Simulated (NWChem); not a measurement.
System: C2H10Al2; SMILES of its parts [CH3][AlH2].[CH3][AlH2]

Excerpt of the output:

```
             Northwest Computational Chemistry Package (NWChem) 7.3.0
             --------------------------------------------------------

 C2V symmetry detected

                             Geometry "geometry" -> ""
                             -------------------------

 Output coordinates in angstroms (scale by  1.889725989 to convert to a.u.)

  No.       Tag          Charge          X              Y              Z
 ---- ---------------- ---------- -------------- -------------- --------------
    1 Al                  13.0000     0.00000000    -1.28610965     0.10660600
    2 Al                  13.0000     0.00000000     1.28610965     0.10660600
    3 C                    6.0000     1.67945467     0.00000000    -0.18986300
    4 H                    1.0000     2.20471518    -0.85230610     0.28308800
    5 H                    1.0000     2.20471518     0.85230610     0.28308800
    6 H                    1.0000     1.94817560     0.00000000    -1.25677200
    7 H                    1.0000     0.00000000    -1.80920673     1.60675000
    8 H                    1.0000     0.00000000    -2.23694888    -1.16285400
    9 C                    6.0000    -1.67945467     0.00000000    -0.18986300
   10 H                    1.0000    -2.20471518     0.85230610     0.28308800
   11 H                    1.0000    -2.20471518    -0.85230610     0.28308800
   12 H                    1.0000    -1.94817560     0.00000000    -1.25677200
   13 H                    1.0000     0.00000000     1.80920673     1.60675000
   14 H                    1.0000     0.00000000     2.23694888    -1.16285400

 Effective nuclear repulsion energy (a.u.)     212.1842277193

      Symmetry information
      --------------------

 Group name             C2v
 Group number             16
 Group order               4
 No. of unique centers     6

  pbe96 is a nonlocal functional; adding pw91lda local functional.

                                 NWChem DFT Module
                                 -----------------

 Summary of "ao basis" -> "ao basis" (spherical)
 ------------------------------------------------------------------------------
       Tag                 Description            Shells   Functions and Types
 ---------------- ------------------------------  ------  ---------------------
 Al                          6-31g*                  8       18   4s3p1d
 C                           6-31g*                  6       14   3s2p1d
 H                           6-31g*                  2        2   2s

      Symmetry analysis of basis
      --------------------------

        a1         31
        a2         11
        b1         19
        b2         23

            General Information
            -------------------
          SCF calculation type: DFT
          Wavefunction type:  closed shell.
          No. of atoms     :    14
          No. of electrons :    48
           Alpha electrons :    24
            Beta electrons :    24
          Charge           :     0
          Spin multiplicity:     1
          Use of symmetry is: on ; symmetry adaption is: on
          Maximum number of iterations: 200
          AO basis - number of functions:    84
                     number of shells:    48
          Convergence on energy requested:  1.00D-06
          Convergence on density requested:  1.00D-05
          Convergence on gradient requested:  5.00D-04

              XC Information
              --------------
          PerdewBurkeErnzerhof Exchange Functional  1.000
            Perdew 1991 LDA Correlation Functional  1.000 local
           PerdewBurkeErnz. Correlation Functional  1.000 non-local

             Grid Information
             ----------------
          Grid used for XC integration:  medium
          Radial quadrature: Mura-Knowles
          Angular quadrature: Lebedev.
          Tag              B.-S. Rad. Rad. Pts. Rad. Cut. Ang. Pts.
          ---              ---------- --------- --------- ---------
          Al                  1.25       88          11.0       590
          C                   0.70       49          10.0       434
          H                   0.35       45          12.0       434
          Grid pruning is: on
          Number of quadrature shells:   317
          Spatial weights used:  Erf1

      Superposition of Atomic Density Guess
      -------------------------------------

 Sum of atomic energies:        -564.02013509

      Non-variational initial energy
      ------------------------------

 Total energy =    -566.109973
 1-e energy   =   -1200.956739
 2-e energy   =     422.662538
 HOMO         =      -0.342102
 LUMO         =       0.030488

      Symmetry analysis of molecular orbitals - initial
      -------------------------------------------------

  Numbering of irreducible representations:

     1 a1          2 a2          3 b1          4 b2

  Orbital symmetries:

     1 a1          2 b2          3 a1          4 b1          5 a1
     6 b2          7 a1          8 a1          9 b2         10 b2
    11 b1         12 a2         13 a1         14 b1         15 a1
    16 b2         17 a1         18 a2         19 b1         20 b2
    21 a1         22 a1         23 b2         24 b1         25 b1
    26 a1         27 b2         28 a2         29 a1         30 a1
    31 b2         32 a2         33 a1         34 a1

   convergence    iter        energy       DeltaE   RMS-Dens  Diis-err
 ---------------- ----- ----------------- --------- --------- ---------
 d= 0,ls=0.0,diis     1   -566.5878415364 -7.79D+02  7.37D-03  2.79D-01
 d= 0,ls=0.0,diis     2   -566.6180775770 -3.02D-02  2.38D-03  2.31D-02
 d= 0,ls=0.0,diis     3   -566.6188175891 -7.40D-04  1.13D-03  2.13D-02
 d= 0,ls=0.0,diis     4   -566.6216363297 -2.82D-03  3.19D-04  3.46D-04
 d= 0,ls=0.0,diis     5   -566.6217019540 -6.56D-05  5.65D-05  1.55D-05
  Resetting Diis
 d= 0,ls=0.0,diis     6   -566.6217046575 -2.70D-06  1.19D-05  9.58D-07
 d= 0,ls=0.0,diis     7   -566.6217048340 -1.76D-07  1.88D-06  4.04D-09

         Total DFT energy =     -566.621704833956
      One electron energy =    -1204.651796916695
           Coulomb energy =      477.306156425233
    Exchange-Corr. energy =      -51.460292061749
 Nuclear repulsion energy =      212.184227719255

 Numeric. integr. density =       48.000048854411

                  Occupations of the irreducible representations
                  ----------------------------------------------

                     irrep           alpha         beta
                     --------     --------     --------
                     a1               10.0         10.0
                     a2                2.0          2.0
                     b1                5.0          5.0
                     b2                7.0          7.0

                       DFT Final Molecular Orbital Analysis
                       ------------------------------------

 Vector   22  Occ=2.000000D+00  E=-2.679197D-01  Symmetry=b1
              MO Center=  6.3D-14,  3.6D-15, -1.2D-01, r^2= 3.4D+00
   Bfn.  Coefficient  Atom+Function         Bfn.  Coefficient  Atom+Function
  ----- ------------  ---------------      ----- ------------  ---------------
    39      0.352628   3 C  px               63      0.352628   9 C  px
    43      0.246494   3 C  px               67      0.246494   9 C  px
     7     -0.189948   1 Al px               25     -0.189948   2 Al px
    42     -0.151492   3 C  s                66      0.151492   9 C  s
     3      0.085497   1 Al px               21      0.085497   2 Al px

 Vector   23  Occ=2.000000D+00  E=-2.544709D-01  Symmetry=a1
              MO Center=  2.0D-15,  5.4D-13,  3.4D-01, r^2= 5.8D+00
   Bfn.  Coefficient  Atom+Function         Bfn.  Coefficient  Atom+Function
  ----- ------------  ---------------      ----- ------------  ---------------
     9      0.249884   1 Al pz               27      0.249884   2 Al pz
    58      0.194469   7 H  s                82      0.194469  13 H  s
    57      0.176008   7 H  s                81      0.176008  13 H  s
    60     -0.165179   8 H  s                84     -0.165179  14 H  s
    59     -0.149691   8 H  s                83     -0.149691  14 H  s

[...]

                         DFT ENERGY GRADIENTS

    atom               coordinates                        gradient
                 x          y          z           x          y          z
   1 Al      0.000000  -2.430395   0.201456    0.000000  -0.001752  -0.000489
   2 Al      0.000000   2.430395   0.201456   -0.000000   0.001752  -0.000489
   3 C       3.173709   0.000000  -0.358789   -0.002523   0.000000   0.001179
   4 H       4.166308  -1.610625   0.534959   -0.001498   0.001212  -0.000858
   5 H       4.166308   1.610625   0.534959   -0.001498  -0.001212  -0.000858
   6 H       3.681518   0.000000  -2.374955   -0.000362   0.000000   0.001107
   7 H       0.000000  -3.418905   3.036317    0.000000   0.001078  -0.002809
   8 H       0.000000  -4.227220  -2.197475    0.000000   0.001933   0.002727
   9 C      -3.173709   0.000000  -0.358789    0.002523   0.000000   0.001179
  10 H      -4.166308   1.610625   0.534959    0.001498  -0.001212  -0.000858
  11 H      -4.166308  -1.610625   0.534959    0.001498   0.001212  -0.000858
  12 H      -3.681518   0.000000  -2.374955    0.000362   0.000000   0.001107
  13 H       0.000000   3.418905   3.036317    0.000000  -0.001078  -0.002809
  14 H       0.000000   4.227220  -2.197475    0.000000  -0.001933   0.002727
```

Level: PBE/6-31G* (spherical d). Structure relaxed at the PBE0/def2-SVP level.

**Question.** Write an input that gives this output.

**Answer.** One answer among several that fit: the input that was run:
```
start job
memory heap 200 mb stack 900 mb global 1100 mb
geometry units angstroms noautoz
  Al    -0.001371    -1.286109     0.018302
  Al     0.001371     1.286109     0.018302
  C      1.679454    -0.001663    -0.278167
  H      2.203690    -0.854703     0.194601
  H      2.205738     0.849908     0.194967
  H      1.948175    -0.001803    -1.345076
  H     -0.001796    -1.809206     1.518446
  H     -0.002205    -2.236948    -1.251158
  C     -1.679454     0.001663    -0.278167
  H     -2.203690     0.854703     0.194601
  H     -2.205738    -0.849908     0.194967
  H     -1.948175     0.001803    -1.345076
  H      0.001796     1.809206     1.518446
  H      0.002205     2.236948    -1.251158
end
basis spherical
  Al library 6-31g*
  C library 6-31g*
  H library 6-31g*
end
dft
  xc xpbe96 cpbe96
  iterations 200
end
task dft gradient
```
